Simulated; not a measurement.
Reactions of CH6InNO, SMILES `C[NH][InH][OH]`.

Program: an electronic-structure code. Geometries: PBE0-D4/def2-TZVP. ΔE: electronic, gas phase. CBS: MP2 limit from def2 TZ/QZ plus the TZ coupled-cluster correction, frozen cores. This one scheme is used for every species. Functionals use def2-TZVPP. No spin–orbit coupling; open shells (•) take unrestricted orbitals. def2 core potentials past Kr. For In outer-core shells are correlated without core-valence functions, which leaves a few kJ/mol of doubt a bond. Each species was taken in one conformer, which may not be the lowest.

```json
{"reaction": "`C[NH][InH][OH]` + `CO[SiH](C)S` → `C[NH][InH][CH3]` + `CO[SiH](O)S`", "CCSD(T)/CBS(def2) (kJ/mol)": "-50"}
{"reaction": "`C[NH][InH][OH]` + `OBCl` → `[OH][InH][OH]` + `CNBCl`", "CCSD(T)/CBS(def2) (kJ/mol)": "-28"}
{"reaction": "`C[NH][InH][OH]` + H₂O → `[OH][InH][OH]` + CH₃NH₂", "CCSD(T)/CBS(def2) (kJ/mol)": "?"}
{"reaction": "`C[NH][InH][OH]` → `[OH][InH]`• + `C[NH]`•", "CCSD(T)/CBS(def2) (kJ/mol)": "303"}
{"reaction": "`C[NH][InH][OH]` + H₂ → `C[NH][InH2]` + H₂O", "CCSD(T)/CBS(def2) (kJ/mol)": "13"}
{"reaction": "`C[NH][InH][OH]` + HCl → `[OH][InH][Cl]` + CH₃NH₂", "CCSD(T)/CBS(def2) (kJ/mol)": "?"}
{"reaction": "`C[NH][InH][OH]` + `CCS` → `CCSC` + `[NH2][InH][OH]`", "CCSD(T)/CBS(def2) (kJ/mol)": "-40"}
{"reaction": "`C[NH][InH][OH]` + `CCB(Cl)Cl` → `[OH][InH][B](Cl)Cl` + `CCNC`", "CCSD(T)/CBS(def2) (kJ/mol)": "86"}
{"reaction": "`C[NH][InH][OH]` + `[CH3][AlH][Cl]` → `[OH][InH2]` + `C[NH][Al]([CH3])[Cl]`", "CCSD(T)/CBS(def2) (kJ/mol)": "?"}
{"reaction": "`C[NH][InH][OH]` + `N[SiH](O)S` → `CS[SiH](N)O` + `[NH2][InH][OH]`", "CCSD(T)/CBS(def2) (kJ/mol)": "-30"}
```

Task: Fill in the missing values. (Estimate.)

Result: the program gave: `C[NH][InH][OH]` + H₂O → `[OH][InH][OH]` + CH₃NH₂: -19.9 kJ/mol; `C[NH][InH][OH]` + HCl → `[OH][InH][Cl]` + CH₃NH₂: -111.7 kJ/mol; `C[NH][InH][OH]` + `[CH3][AlH][Cl]` → `[OH][InH2]` + `C[NH][Al]([CH3])[Cl]`: -82.7 kJ/mol.

Largest T1 diagnostic: 0.021, for `[OH][InH]`•.

Wall times of runs on species here (2 to 13 atoms): PBE0-D4/def2-TZVPP single point (26 runs), 0.05 to 8 s each on 2 to 4 threads, plus one NVIDIA H100 GPU for one of the runs; PBE0-D4/def2-TZVP vibrational analysis (22 runs), 0.15 s to 3.3 min each on 2 to 4 threads. They ran on various AMD EPYC, Arm Neoverse and Intel Xeon processors (where recorded). Some hosts and some GPUs were shared with other jobs. The program was a development build.
